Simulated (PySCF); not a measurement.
The PySCF input, for methylene as a closed-shell singlet (an excited state; the ground state is a triplet):
```python
from pyscf import gto, scf, cc

mol = gto.Mole()
mol.atom = '''
    C     0.00106484    0.16389984    0.01623868
    H    -0.88481843   -0.48695954   -0.03874538
    H     0.87842936   -0.49643949   -0.05868670
'''
mol.basis = 'aug-cc-pvdz'
mol.verbose = 4
mol.build()

mf = scf.RHF(mol)
mf.kernel()

mycc = cc.CCSD(mf, frozen=1)
mycc.kernel()
print('E(CCSD) = %.10f' % mycc.e_tot)
```

Task: What does this run give for the SCF-reference Mulliken (on the basis functions themselves) charges in atom order, SCF-reference HOMO-LUMO gap, number of basis functions?

Result: 
```json
{
  "SCF-reference Mulliken (on the basis functions themselves) charges in atom order": "C1 0.06, H2 -0.03, H3 -0.03",
  "SCF-reference HOMO-LUMO gap": "11.30 eV",
  "number_of_basis_functions": "41"
}
```
